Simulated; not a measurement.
Reactions of CH7ClSSi2, SMILES `C[SiH2]S[SiH2]Cl`.

Computed with an electronic-structure code on PBE0-D4/def2-TZVP structures; ΔE is electronic, products minus reactants. CCSD(T)/CBS is the MP2 limit (def2-TZVPP, def2-QZVPP) plus CCSD(T) − MP2 in def2-TZVPP, frozen cores. This one scheme is used for every species. Elements past krypton have def2 core potentials. For Sb, Se outer-core shells are correlated without core-valence functions, which leaves a few kJ/mol of doubt a bond. Scalar relativity is left out up to krypton. Each species was taken in one conformer, which may not be the lowest.

Question: Order these by ΔE at CCSD(T)/CBS, lowest first. (An estimate is asked.)
A. `C[SiH2]S[SiH2]Cl` + H₂ → `C[SiH2]S[SiH3]` + HCl
B. `C[SiH2]S[SiH2]Cl` + `[SiH3][SeH]` → `C[SiH2][Se][SiH3]` + `S[SiH2]Cl`
C. `C[SiH2]S[SiH2]Cl` + H₂ → `[SiH3]S[SiH2]Cl` + CH₄
D. `C[SiH2]S[SiH2]Cl` → `S[SiH2]Cl` + `C[SiH]`
E. `C[SiH2]S[SiH2]Cl` → `C[SiH](S)[SiH2]Cl`
F. `C[SiH2]S[SiH2]Cl` + HCl → `Cl[SiH2]S[SiH2]Cl` + CH₄
G. `C[SiH2]S[SiH2]Cl` + `CB[CH2][SbH2]` → `CBC[SiH2]C` + `Cl[SiH2][S][SbH2]`

Answer: F (-23.6 kcal/mol), C (-4.9 kcal/mol), B (-1.0 kcal/mol), G (+2.3 kcal/mol), E (+16.0 kcal/mol), A (+19.4 kcal/mol), D (+72.7 kcal/mol).

Largest T1 diagnostic: 0.013, for `CB[CH2][SbH2]`.

Wall times of runs on species here (2 to 16 atoms): PBE0-D4/def2-TZVPP single point (15 runs), 0.05 to 8 s each; PBE0-D4/def2-TZVP vibrational analysis (10 runs), 0.15 s to 4.3 min each. They ran on 2 to 4 threads of various AMD EPYC, Arm Neoverse and Intel Xeon processors (where recorded). Some hosts were shared, and the program was a development build.
